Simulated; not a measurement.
Born–Oppenheimer molecular dynamics of AlF₃H₄Si (9 atoms, charge 0, multiplicity 1). It starts from a rough guess of a transition structure, not a stationary point.

Level of theory: UKS PBE0-D4/6-31G.

```json
{
  "ensemble": "NVE (velocity Verlet)",
  "time step": "0.5 fs",
  "steps asked": "150",
  "starting velocities drawn for": "100 K",
  "seed": "481704"
}
```

Frames 1 fs apart, positions in Å, forces in eV/Å.

Velocities at 25.0 fs (Å/ps):

```
Al 7.85 -3.62 8.07
Si -5.51 -5.73 -3.37
F 0.95 7.32 0.79
F 0.40 2.45 -1.27
H -85.10 22.20 -58.67
F -0.77 1.18 -3.45
H -11.72 -0.85 11.58
H 2.87 -1.41 -20.13
H 26.38 30.23 19.15
```

```xyz
9
Properties=species:S:1:pos:R:3:forces:R:3 time_fs=25.0 energy_less_start_eV=-1.013 T=1218
Al -1.109 -0.214 -0.531 -0.91 -1.71 -0.37
Si 1.069 -0.255 0.558 0.33 -0.26 0.03
F -1.090 -0.982 -2.155 -0.17 1.08 1.48
F -2.703 -0.378 0.262 1.46 0.37 -0.79
H -0.836 2.716 -0.548 -0.24 -1.70 -0.12
F -0.898 1.727 -0.596 -0.12 2.28 -0.22
H 2.047 0.577 -0.274 -0.22 -0.24 0.10
H 1.171 0.349 1.947 -0.18 -0.09 -0.15
H 1.587 -1.681 0.621 0.04 0.25 0.04
9
Properties=species:S:1:pos:R:3:forces:R:3 time_fs=26.0 energy_less_start_eV=-1.029 T=1236
Al -1.101 -0.218 -0.523 -1.10 -1.66 -0.51
Si 1.063 -0.261 0.555 0.32 -0.03 0.03
F -1.089 -0.975 -2.153 -0.16 1.06 1.51
F -2.703 -0.375 0.261 1.49 0.36 -0.77
H -0.922 2.730 -0.608 -0.11 -2.02 -0.04
F -0.899 1.729 -0.599 -0.20 2.53 -0.27
H 2.034 0.575 -0.262 -0.13 -0.15 -0.03
H 1.173 0.347 1.926 -0.22 0.01 0.07
H 1.613 -1.650 0.640 0.10 -0.12 0.01
9
Properties=species:S:1:pos:R:3:forces:R:3 time_fs=27.0 energy_less_start_eV=-1.051 T=1261
Al -1.093 -0.222 -0.515 -1.26 -1.60 -0.63
Si 1.058 -0.267 0.552 0.29 0.16 0.04
F -1.088 -0.966 -2.151 -0.14 1.04 1.51
F -2.701 -0.372 0.259 1.51 0.36 -0.75
H -1.010 2.724 -0.667 0.04 -1.99 0.06
F -0.900 1.732 -0.603 -0.32 2.41 -0.34
H 2.020 0.572 -0.251 -0.03 -0.04 -0.18
H 1.173 0.346 1.907 -0.24 0.12 0.30
H 1.641 -1.620 0.660 0.17 -0.47 -0.01
9
Properties=species:S:1:pos:R:3:forces:R:3 time_fs=28.0 energy_less_start_eV=-1.083 T=1296
Al -1.087 -0.227 -0.507 -1.40 -1.52 -0.74
Si 1.053 -0.272 0.548 0.27 0.26 0.08
F -1.087 -0.958 -2.149 -0.14 1.01 1.50
F -2.699 -0.369 0.257 1.50 0.35 -0.73
H -1.096 2.700 -0.726 0.14 -1.62 0.13
F -0.901 1.736 -0.606 -0.40 1.96 -0.38
H 2.006 0.568 -0.241 0.08 0.08 -0.32
H 1.171 0.345 1.889 -0.27 0.21 0.48
H 1.670 -1.595 0.679 0.22 -0.72 -0.02
9
Properties=species:S:1:pos:R:3:forces:R:3 time_fs=29.0 energy_less_start_eV=-1.120 T=1337
Al -1.080 -0.233 -0.500 -1.51 -1.45 -0.84
Si 1.048 -0.278 0.545 0.33 0.25 0.18
F -1.087 -0.949 -2.145 -0.13 0.98 1.46
F -2.696 -0.366 0.254 1.48 0.34 -0.69
H -1.182 2.660 -0.784 0.12 -1.04 0.12
F -0.903 1.742 -0.610 -0.38 1.30 -0.35
H 1.993 0.566 -0.234 0.17 0.18 -0.43
H 1.165 0.347 1.877 -0.29 0.26 0.59
H 1.701 -1.576 0.698 0.21 -0.82 -0.04
9
Properties=species:S:1:pos:R:3:forces:R:3 time_fs=30.0 energy_less_start_eV=-1.157 T=1378
Al -1.075 -0.239 -0.493 -1.60 -1.36 -0.91
Si 1.043 -0.283 0.542 0.51 0.15 0.36
F -1.086 -0.939 -2.141 -0.12 0.93 1.41
F -2.692 -0.363 0.251 1.44 0.33 -0.65
H -1.266 2.610 -0.840 0.03 -0.50 0.07
F -0.904 1.748 -0.615 -0.29 0.68 -0.28
H 1.981 0.564 -0.231 0.22 0.24 -0.50
H 1.158 0.351 1.870 -0.31 0.27 0.59
H 1.735 -1.565 0.717 0.13 -0.75 -0.08
9
Properties=species:S:1:pos:R:3:forces:R:3 time_fs=31.0 energy_less_start_eV=-1.193 T=1418
Al -1.069 -0.246 -0.486 -1.65 -1.26 -0.97
Si 1.038 -0.289 0.539 0.81 0.03 0.59
F -1.086 -0.929 -2.136 -0.12 0.88 1.34
F -2.687 -0.360 0.248 1.38 0.32 -0.61
H -1.351 2.556 -0.896 0.00 -0.27 0.05
F -0.906 1.754 -0.619 -0.28 0.37 -0.25
H 1.971 0.565 -0.233 0.21 0.25 -0.51
H 1.147 0.357 1.869 -0.32 0.22 0.48
H 1.769 -1.561 0.734 -0.03 -0.54 -0.12
9
Properties=species:S:1:pos:R:3:forces:R:3 time_fs=32.0 energy_less_start_eV=-1.222 T=1449
Al -1.065 -0.253 -0.480 -1.67 -1.15 -1.01
Si 1.033 -0.294 0.536 1.20 -0.07 0.85
F -1.085 -0.918 -2.131 -0.12 0.82 1.24
F -2.682 -0.356 0.244 1.30 0.32 -0.56
H -1.435 2.498 -0.952 0.21 -0.43 0.17
F -0.907 1.760 -0.623 -0.51 0.45 -0.37
H 1.963 0.569 -0.240 0.14 0.20 -0.45
H 1.133 0.366 1.872 -0.32 0.14 0.30
H 1.803 -1.562 0.751 -0.22 -0.27 -0.18
9
Properties=species:S:1:pos:R:3:forces:R:3 time_fs=33.0 energy_less_start_eV=-1.228 T=1456
Al -1.061 -0.260 -0.474 -1.65 -1.03 -1.03
Si 1.029 -0.300 0.533 1.61 -0.11 1.10
F -1.085 -0.907 -2.124 -0.12 0.76 1.12
F -2.676 -0.352 0.240 1.19 0.31 -0.50
H -1.517 2.437 -1.005 0.66 -0.74 0.45
F -0.909 1.767 -0.628 -0.99 0.70 -0.65
H 1.957 0.574 -0.251 0.04 0.10 -0.35
H 1.116 0.376 1.878 -0.32 0.03 0.08
H 1.835 -1.566 0.766 -0.42 -0.01 -0.23
9
Properties=species:S:1:pos:R:3:forces:R:3 time_fs=34.0 energy_less_start_eV=-1.207 T=1433
Al -1.057 -0.268 -0.468 -1.59 -0.91 -1.02
Si 1.025 -0.306 0.531 1.99 -0.09 1.31
F -1.084 -0.896 -2.118 -0.13 0.69 0.98
F -2.670 -0.348 0.236 1.07 0.30 -0.43
H -1.592 2.368 -1.055 1.18 -0.94 0.77
F -0.912 1.774 -0.633 -1.56 0.83 -0.97
H 1.951 0.580 -0.265 -0.08 -0.01 -0.23
H 1.096 0.386 1.885 -0.29 -0.08 -0.13
H 1.863 -1.570 0.779 -0.59 0.21 -0.28
9
Properties=species:S:1:pos:R:3:forces:R:3 time_fs=35.0 energy_less_start_eV=-1.173 T=1396
Al -1.054 -0.276 -0.463 -1.49 -0.80 -0.97
Si 1.022 -0.311 0.529 2.28 -0.01 1.45
F -1.084 -0.884 -2.110 -0.13 0.61 0.81
F -2.663 -0.344 0.232 0.92 0.29 -0.36
H -1.656 2.290 -1.097 1.59 -0.90 1.01
F -0.915 1.782 -0.638 -2.00 0.74 -1.23
H 1.944 0.586 -0.282 -0.20 -0.13 -0.09
H 1.073 0.395 1.890 -0.26 -0.17 -0.31
H 1.886 -1.572 0.789 -0.70 0.36 -0.30
9
Properties=species:S:1:pos:R:3:forces:R:3 time_fs=36.0 energy_less_start_eV=-1.149 T=1369
Al -1.052 -0.285 -0.458 -1.33 -0.71 -0.90
Si 1.020 -0.317 0.528 2.46 0.11 1.52
F -1.084 -0.872 -2.103 -0.14 0.54 0.62
F -2.655 -0.340 0.227 0.74 0.29 -0.28
H -1.705 2.204 -1.129 1.75 -0.63 1.10
F -0.920 1.790 -0.645 -2.22 0.44 -1.33
H 1.935 0.591 -0.300 -0.29 -0.22 0.03
H 1.048 0.403 1.893 -0.21 -0.24 -0.44
H 1.902 -1.571 0.796 -0.76 0.42 -0.31
```

Of the whole run (75 fs, mean temperature of the second half 1064 K): The conserved energy stayed within 0.13 meV per atom of its start (net change -0.07 meV per atom), so the integration is sound. The system heated up, since it started high on the potential surface and ran downhill. A run of 0.075 ps of so small a system gives no equilibrium averages. The orbitals stay closed-shell, which can raise the energy where a bond breaks towards radicals; this wasn't checked here. Limits of this set-up: no polarisation functions.

Run time: 9 min on 1 thread of Intel(R) Xeon(R) Platinum 8375C CPU @ 2.90GHz (Ice Lake), on a shared host, peak memory 0.21 GiB.
